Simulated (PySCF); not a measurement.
Cartesian coordinates in Å; atom numbers follow the order of the lines, from 1:
```xyz
14

Cd    0.400   -0.455    1.581
H     0.834   -0.925    3.121
O    -1.261   -0.365    0.214
C    -2.579   -0.749    0.461
Cd   -0.410    0.476   -1.581
H    -0.833    0.914   -3.132
O     1.241    0.425   -0.203
C     2.578    0.734   -0.448
H    -3.235   -0.536   -0.404
H    -2.667   -1.834    0.668
H    -3.014   -0.217    1.329
H     3.195   -0.168   -0.633
H     3.040    1.271    0.403
H     2.692    1.387   -1.334
```

- shielding tensors at PBE0/pcSseg-1 (def2-TZVP on Cd) (GIAO)
- PBE0-D3(BJ)/def2-SVP geometry
- program: PySCF 2.14
- fast rotation and ring inversion assumed for equivalent nuclei, single conformer, isolated molecule, scalar relativity only through the core potential

Scale: TMS for $^{13}$C (σ = 184.41 ppm), $^{1}$H (σ = 31.27 ppm); $^{17}$O (σ = 334.56 ppm) against H2O (reference shieldings calculated alike).

| atoms | nucleus | count | δ (ppm) |
| --- | --- | --- | --- |
| C4/C8 | $^{13}$C | 2 | 60.3 |
| H2/H6 | $^{1}$H | 2 | ? |
| H9/H10/H11/H12/H13/H14 | $^{1}$H | 6 | 3.99 |
| O3/O7 | $^{17}$O | 2 | ? |

Estimate the values marked ?.

Answers


- H2/H6: 4.37 ppm, hydrogen on a Cd bonded to 2 O
- O3/O7: 13.2 ppm, oxygen bonded to C, 2 Cd

Cd is described by an effective core potential, so it has no shielding of its own here; spin–orbit effects on the atoms bonded to it, which can be large, are absent, and the values of these neighbours are rough. Shifts are as computed, not scaled to solution data. Of 1211 compounds with measured shifts, 218 miss one by over three times the rms of a fit or turn the order of signals round; such compounds aren't used in these exercises. Experimental scales use liquid or dissolved standards, which lie at an offset from isolated H2O (liquid H2O: subtract about 36 ppm).

Timing: the PBE0/pcSseg-1 Cd:def2-TZVP NMR shielding run behind this (14 atoms in its input) took 43 s on one thread of Arm Neoverse V1, with a peak memory of 1 GiB. The host was shared with other jobs, which can slow a run.
